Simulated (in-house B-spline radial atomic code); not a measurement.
Orbital energies and mean radii along the 16-electron series, configuration [Ne] 3s2 3p4. The effective charge is n√(-2ε), a non-relativistic measure. Computed with an all-electron radial atomic-structure program (B-spline basis): Dirac-Hartree-Fock, average of the configuration, finite nuclei.

| ion | Z | energy of 3s1/2 (Eh) | mean radius of 3s1/2 (bohr) | energy of 3p1/2 (Eh) | mean radius of 3p1/2 (bohr) | energy of 3p3/2 (Eh) | mean radius of 3p3/2 (bohr) | energy of 2p3/2 (Eh) | mean radius of 2p3/2 (bohr) | effective charge of 3s1/2 |
| --- | --- | --- | --- | --- | --- | --- | --- | --- | --- | --- |
| Am79+ | 95 | -454.67 | 0.13189 | -444.01 | 0.12278 | -398.68 | 0.1383 | -946.56 | 0.05324 | 90.466 |
| Cm80+ | 96 | -467.33 | 0.12986 | -456.47 | 0.12082 | -408.62 | 0.13657 | -969.1 | 0.052607 | 91.717 |
| Bk81+ | 97 | ? | ? | ? | ? | ? | ? | ? | ? | ? |
| Cf82+ | 98 | ? | ? | ? | ? | ? | ? | ? | ? | ? |
| Es83+ | 99 | -506.88 | 0.124 | -495.43 | 0.11516 | -439.23 | 0.1316 | -1038.43 | 0.050783 | 95.518 |
| Fm84+ | 100 | -520.6 | 0.12211 | -508.97 | 0.11334 | -449.71 | 0.13002 | -1062.11 | 0.0502 | 96.803 |

(1) Fill in the row of Bk81+.

(2) Fill in the row of Cf82+.

(3) How does the screening of 3s1/2 change?

Answers

(1) energy of 3s1/2 (Eh): -480.25; mean radius of 3s1/2 (bohr): 0.12787; energy of 3p1/2 (Eh): -469.19; mean radius of 3p1/2 (bohr): 0.1189; energy of 3p3/2 (Eh): -418.69; mean radius of 3p3/2 (bohr): 0.13488; energy of 2p3/2 (Eh): -991.93; mean radius of 2p3/2 (bohr): 0.051986; effective charge of 3s1/2: 92.976.

(2) energy of 3s1/2 (Eh): -493.42; mean radius of 3s1/2 (bohr): 0.12592; energy of 3p1/2 (Eh): -482.17; mean radius of 3p1/2 (bohr): 0.11702; energy of 3p3/2 (Eh): -428.9; mean radius of 3p3/2 (bohr): 0.13322; energy of 2p3/2 (Eh): -1015.04; mean radius of 2p3/2 (bohr): 0.051378; effective charge of 3s1/2: 94.242.

(3) Z less the effective charge goes from 4.53 at Z = 95 to 3.20 at Z = 100; as the effective charge is taken from the energy by the non-relativistic formula, relativistic binding enters this too.

Cost: 6 timed runs behind this took 0.39 to 0.73 s of wall time each (median 0.58 s), on one thread (processor not recorded).
